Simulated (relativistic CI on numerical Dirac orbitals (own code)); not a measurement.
# Level scheme of Ra⁷¹⁺

Calculated at this level of theory: Dirac-Coulomb-Breit CI, separate exchange-only KLI orbitals for each configuration, model QED (radiative potential, 1s self-energy scaled to tabulated hydrogen-like ionisation energies), unscaled Slater integrals (own radial code, finite nucleus).

CI space (outside the closed core [Ne]): 3s2 3p5, 3s2 3p4 3d, 3s 3p6, 3s 3p5 3d, 3s 3p4 3d2, 3p6 3d, 3s2 3p3 3d 4p, 3s2 3p4 4s, 3s 3p4 3d 4s, 3p6 4s, 3s2 3p4 4p, 3p6 4p, 3s2 3p3 3d2, 3s2 3p2 3d3, 3s 3p3 3d3, 3s2 3p2 3d2 4s, 3s2 3p2 3d2 4p. Double excitations out of closed p, d and f shells are left out; levels of such configurations are missing from the list, as are those of other unlisted configurations, and high levels can miss mixing partners.

The lowest level is 3s2 3p5 2P°_3/2, with 99 % of that term; Hund's rules for 3s2 3p5 give 2P° with J = 3/2, in agreement.

```csv
No.,Configuration,Term,J,E (eV),%,Landé g,Lifetime (s)
1,3s2 3p5,2P°,3/2,0.00,99,1.314,
2,3s2 3p4 3d,2D,3/2,295.43,34,1.163,2.21e-10
3,3s2 3p4 3d,4D,5/2,304.07,34,1.146,9.36e-11
4,3s2 3p4 3d,4P,1/2,304.97,52,1.768,2.72e-11
5,3s2 3p4 3d,2F,7/2,306.74,37,1.091,1.10e-02
6,3s2 3p4 3d,2D,3/2,332.21,64,0.824,1.81e-10
7,3s2 3p4 3d,2F,7/2,473.98,49,1.238,3.47e-08
8,3s2 3p4 3d,4F,9/2,476.12,67,1.242,3.61e-08
9,3s2 3p4 3d,2P,1/2,487.22,62,1.100,3.73e-12
10,3s2 3p4 3d,2D,5/2,513.10,56,1.197,1.57e-09
11,3s2 3p4 3d,2P,3/2,521.58,43,1.195,8.39e-13
12,3s2 3p4 3d,2D,5/2,526.70,61,1.187,6.02e-13
13,3s2 3p3 3d2,4F°,3/2,610.15,28,0.883,3.52e-11
14,3s2 3p3 3d2,2F°,5/2,618.60,23,0.971,2.54e-11
15,3s2 3p3 3d2,4D°,1/2,619.27,48,0.207,1.48e-11
16,3s2 3p3 3d2,2G°,7/2,619.93,26,1.022,5.59e-11
17,3s2 3p3 3d2,2P°,3/2,651.91,22,1.345,2.75e-11
18,3s2 3p3 3d2,4G°,9/2,784.76,33,1.164,5.45e-11
19,3s2 3p3 3d2,2F°,7/2,790.94,22,1.196,9.57e-12
20,3s2 3p3 3d2,4D°,3/2,804.71,34,1.090,1.92e-12
21,3s2 3p3 3d2,4P°,1/2,805.15,42,1.632,2.15e-12
22,3s2 3p3 3d2,2F°,5/2,805.52,25,1.111,1.81e-12
23,3s2 3p3 3d2,4D°,5/2,806.23,27,1.377,9.30e-12
24,3s2 3p3 3d2,2H°,11/2,807.12,40,1.130,1.34e-10
25,3s2 3p3 3d2,2F°,7/2,813.23,30,1.099,2.35e-12
26,3s2 3p5,2P°,1/2,814.18,99,0.638,9.23e-11
27,3s2 3p3 3d2,2G°,7/2,828.56,23,1.109,7.48e-13
28,3s2 3p3 3d2,2D°,5/2,829.04,27,1.177,7.86e-13
29,3s2 3p3 3d2,2P°,3/2,833.56,24,1.278,7.50e-13
30,3s2 3p3 3d2,2G°,9/2,836.98,39,1.069,6.54e-13
31,3s2 3p3 3d2,4F°,3/2,844.66,25,1.074,9.64e-13
32,3s2 3p3 3d2,2F°,5/2,852.99,46,0.933,9.43e-13
33,3s2 3p3 3d2,2P°,1/2,856.17,48,0.668,9.67e-13
34,3s2 3p2 3d3,4F,3/2,945.56,33,0.739,1.05e-11
35,3s2 3p3 3d2,4G°,11/2,978.46,42,1.204,2.09e-12
36,3s2 3p3 3d2,2D°,5/2,988.89,29,1.209,1.53e-12
37,3s2 3p3 3d2,2F°,7/2,993.04,30,1.225,1.70e-12
38,3s2 3p3 3d2,4F°,9/2,996.87,41,1.205,7.18e-13
39,3s2 3p3 3d2,2P°,1/2,1013.21,48,0.953,5.98e-13
40,3s2 3p3 3d2,2F°,7/2,1033.03,33,1.167,4.23e-13
41,3s2 3p3 3d2,2D°,5/2,1036.66,29,1.152,6.39e-13
42,3s2 3p3 3d2,2P°,3/2,1037.41,32,1.279,1.03e-12
43,3s2 3p3 3d2,2P°,3/2,1053.50,31,1.252,3.61e-13
44,3s 3p6,2S,1/2,1068.20,68,1.823,1.94e-13
45,3s2 3p4 3d,4D,1/2,1095.94,75,0.329,1.60e-12
```

Energies count from the lowest computed level; ° marks odd parity; lifetimes are radiative, by E1, M1, E2, M2, E3 decay to levels of this space only.

The mean weight of the leading LS term, summed over parents, in these 45 levels is 42 %, and that of the leading jj configuration (from the same eigenvectors) 98 %, so jj coupling describes them better and the LS labels are nominal.

At this charge energies of transitions that change n are usually good to better than 1 %, and those within a shell (Δn = 0) to a few per cent.

LS names give the leading component of a level, which can be under half, so a name can repeat, a term be missing and a line seem to break the LS rules.

Cost: the calculation behind this needed 1.4 s of wall time on one thread of Arm Neoverse V1. The host was shared with other jobs, which can slow a run.
